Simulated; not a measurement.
Gas-phase electronic energies from the program, PBE0-D4/def2-TZVP geometries. CBS: MP2 limit from def2 TZ/QZ plus the TZ coupled-cluster correction, frozen cores. DFT in def2-TZVPP. B3LYP here is the variant with VWN-RPA as its local correlation; programs differ in this. For Ga outer-core shells are correlated without core-valence functions, which leaves a few kJ/mol of doubt a bond. Scalar relativity is left out up to krypton. One conformer a species, not always the lowest.

Reaction (redistribution): `CC(C)(C)[SiH3]` + `B[S][GaH][SiH3]` → `[SiH3][S][GaH][SiH3]` + `BC(C)(C)C`

`CC(C)(C)[SiH3]`:

Cartesian coordinates in Å:
```
C 1.136 0.791 -0.733
C 0.095 -0.003 0.053
C -0.093 0.620 1.436
C 0.551 -1.453 0.198
Si -1.553 0.041 -0.877
H 0.844 1.838 -0.853
H 2.099 0.776 -0.208
H 1.299 0.372 -1.730
H -0.832 0.074 2.030
H -0.418 1.662 1.372
H 0.853 0.603 1.990
H 0.700 -1.931 -0.775
H -0.171 -2.052 0.759
H 1.506 -1.497 0.736
H -2.025 1.446 -1.033
H -1.401 -0.560 -2.232
H -2.590 -0.727 -0.133
```

`B[S][GaH][SiH3]`:

```xyz
10

B     0.762    1.267    1.604
S     2.093    0.905    0.481
Ga    1.068   -0.382   -1.036
Si   -1.277   -0.853   -0.756
H     1.010    1.956    2.547
H    -0.342    0.842    1.432
H     2.031   -0.863   -2.177
H    -2.066    0.408   -0.766
H    -1.764   -1.721   -1.863
H    -1.517   -1.557    0.533
```

`[SiH3][S][GaH][SiH3]`:

Z-matrix (Å, degrees):
```
Si
S 1 2.138
H 1 1.484 2 107.1
H 1 1.485 2 111.2 3 119.3
H 1 1.485 2 111.2 3 -119.3
Ga 2 2.211 1 99.0 3 -179.9
Si 6 2.403 2 116.2 1 179.6
H 6 1.570 2 115.5 1 -0.3
H 7 1.489 6 109.9 2 120.7
H 7 1.489 6 109.9 2 -120.7
H 7 1.486 6 111.4 2 -0.1
```

`BC(C)(C)C`:

```xyz
16

B    -1.513   -0.630   -0.038
C    -0.063   -0.070   -0.102
C    -0.026    0.557    1.316
C     0.153    1.029   -1.137
C     1.027   -1.130   -0.206
H    -2.445    0.062   -0.342
H    -1.724   -1.717    0.421
H     0.957    1.016    1.467
H    -0.165   -0.188    2.104
H    -0.777    1.342    1.443
H     1.134    1.500   -1.008
H     0.114    0.628   -2.154
H    -0.609    1.808   -1.058
H     1.019   -1.611   -1.187
H     2.019   -0.685   -0.067
H     0.899   -1.911    0.548
```

Problem. Is it downhill or uphill in electronic energy at CCSD(T)/CBS, and by how much? (Best estimate.)

Solution. The program gave: Uphill: ΔE = +0.18 eV.

Problem. What do these levels give: revPBE-D4, r2SCAN-D4, B3LYP-D4, r2SCANh-D4, r2SCAN, r2SCAN0, BHLYP, RPA@PBE/def2-TZVPP, HF/def2-SVP, SCS-MP2/def2-TZVPP, CCSD/def2-TZVPP, CCSD(T)/def2-TZVPP? (An estimate is asked.)

Solution. The program gave: revPBE-D4 0.25, r2SCAN-D4 0.19, B3LYP-D4 0.21, r2SCANh-D4 0.18, r2SCAN 0.18, r2SCAN0 0.16, BHLYP 0.14, RPA@PBE/def2-TZVPP 0.25, HF/def2-SVP 0.13, SCS-MP2/def2-TZVPP 0.20, CCSD/def2-TZVPP 0.20, CCSD(T)/def2-TZVPP 0.23 eV.

Largest T1 diagnostic among the species: 0.014.

Leaving LDA and LC-ωPBE aside and taking each functional with its dispersion term where it has one, the values, not all of them listed here, spread over 0.08 eV, from BHLYP-D4 to revPBE-D4. LDA lies +0.06 eV from PBE without D4. At CCSD(T), def2-SVP lies +0.16 eV from the extrapolated value and def2-TZVPP +0.05 eV.

Wall times of runs on species here (10 to 17 atoms): revPBE-D4/def2-TZVPP single point (4 runs), 1.9 to 3.8 s each on 2 to 4 threads; LC-wPBE/def2-TZVPP single point (4 runs), 2.3 to 6.5 s each on 2 to 4 threads; BHLYP-D4/def2-TZVPP single point (4 runs), 2.7 to 6.5 s each on 2 to 4 threads; r2SCANh-D4/def2-TZVPP single point (4 runs), 3.9 to 9.5 s each on 2 to 4 threads; PBE0-D4/def2-TZVP relaxation (4 runs), 15 to 79 s each on 2 to 4 threads, plus one NVIDIA H100 GPU for one of the runs; CCSD(T)/def2-TZVPP single point (4 runs), 13 s to 18 min each on 2 to 4 threads, plus one NVIDIA H100 GPU for one of the runs. They ran on various AMD EPYC, Arm Neoverse and Intel Xeon processors. The hosts and some GPUs were shared with other jobs. The program was a development build.
